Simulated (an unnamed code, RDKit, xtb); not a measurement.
System: tert-butyl(trifluoro)silane, C4H9F3Si, net charge 0, singlet state. SMILES: CC(C)(C)[Si](F)(F)F

Atoms: C1, C2, C3, C4, Si5, F6, F7, F8, H9, H10, H11, H12, H13, H14, H15, H16, H17. Bonds: C1-C2, C1-H9, C1-H10, C1-H11, C2-C3, C2-C4, C2-Si5, C3-H12, C3-H13, C3-H14, C4-H15, C4-H16, C4-H17, Si5-F6, Si5-F7, Si5-F8.

Optimised bond lengths (Å) and angles (degrees) at several levels: GFN-FF with xtb; MMFF94 with RDKit; B3LYP-D3(BJ)/def2-TZVP with the unnamed code.

| coordinate | GFN-FF | MMFF94 | B3LYP-D3(BJ)/def2-TZVP |
|---|---|---|---|
| C1-C2 | 1.522 | [?] | 1.539 |
| C1-H9 | 1.090 | [?] | 1.094 |
| C1-H10 | 1.091 | [?] | 1.091 |
| C2-Si5 | 1.882 | [?] | 1.855 |
| Si5-F6 | 1.592 | [?] | 1.588 |
| C2-C1-H9 | 111.1 | [?] | 109.5 |
| C2-C1-H10 | 110.8 | [?] | 111.8 |
| H9-C1-H10 | 108.2 | [?] | 107.7 |
| H10-C1-H11 | 107.7 | [?] | 108.1 |
| C1-C2-C3 | 112.6 | [?] | 109.8 |

### Question
Fill in the missing entries.

### Answer

- C1-C2, MMFF94: 1.545
- C1-H9, MMFF94: 1.096
- C1-H10, MMFF94: 1.097
- C2-Si5, MMFF94: 1.954
- Si5-F6, MMFF94: 1.601
- C2-C1-H9, MMFF94: 111.0
- C2-C1-H10, MMFF94: 111.5
- H9-C1-H10, MMFF94: 107.5
- H10-C1-H11, MMFF94: 107.6
- C1-C2-C3, MMFF94: 108.6
